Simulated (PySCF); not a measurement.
¹⁷O chemical shifts

[PySCF: structure optimised with GFN2-xTB; GIAO PBE0/pcSseg-1 shieldings; isolated molecule; a single conformation; no relativistic terms; equivalent nuclei averaged]

Shieldings were converted by a linear fit to measured shifts: ¹⁷O (scatter 10.7 ppm rms, 12.2 ppm with the 3 outliers that the fit left out vs liquid water, solution or neat liquid). A few per cent of atoms miss by over 2 rms, more outside the fitted compound classes.

**Question.** Give the ¹⁷O shifts of `OCC([SiH3])[SiH3]`, `COC[Si@H]1COC1=O`, `C[Si@H]1OCCC(=O)O1`, `CC(=O)O[SiH2]C(C)=O`, `CC(=O)C(=O)CO[SiH3]`.

**Answer.** 
```csv
compound,environment,δ (ppm)
OCC([SiH3])[SiH3],alcohol oxygen,26.8
[CH3:1][O:2][CH2:3][Si@H:4]1[CH2:5][O:6][C:7]1=[O:8],O8: ester carbonyl oxygen,427.1
[CH3:1][O:2][CH2:3][Si@H:4]1[CH2:5][O:6][C:7]1=[O:8],O6: ester alkoxy oxygen,246.9
[CH3:1][O:2][CH2:3][Si@H:4]1[CH2:5][O:6][C:7]1=[O:8],O2: ether oxygen,-37.0
[CH3:1][Si@H:2]1[O:3][CH2:4][CH2:5][C:6](=[O:7])[O:8]1,O7: carbonyl oxygen,405.6
[CH3:1][Si@H:2]1[O:3][CH2:4][CH2:5][C:6](=[O:7])[O:8]1,"O8: oxygen bonded to C, Si, in a 6-membered ring",161.8
[CH3:1][Si@H:2]1[O:3][CH2:4][CH2:5][C:6](=[O:7])[O:8]1,"O3: oxygen bonded to C, Si, in a 6-membered ring",1.9
[CH3:1][C:2](=[O:3])[O:4][SiH2:5][C:6]([CH3:7])=[O:8],O8: carbonyl oxygen,723.6
[CH3:1][C:2](=[O:3])[O:4][SiH2:5][C:6]([CH3:7])=[O:8],O3: carbonyl oxygen,383.9
[CH3:1][C:2](=[O:3])[O:4][SiH2:5][C:6]([CH3:7])=[O:8],"O4: oxygen bonded to C, Si",143.3
[CH3:1][C:2](=[O:3])[C:4](=[O:5])[CH2:6][O:7][SiH3:8],O5: ketone oxygen,563.8
[CH3:1][C:2](=[O:3])[C:4](=[O:5])[CH2:6][O:7][SiH3:8],O3: ketone oxygen,560.2
[CH3:1][C:2](=[O:3])[C:4](=[O:5])[CH2:6][O:7][SiH3:8],"O7: oxygen bonded to C, Si",-41.5
```

Run times: 5 timed runs behind this (PBE0/pcSseg-1 NMR shielding; inputs of 15 to 16 atoms) needed 32 to 75 s of wall time each (median 53 s), on one thread of Arm Neoverse N1 or Intel Xeon at 2.5 GHz. The hosts were shared, so the times are rough.
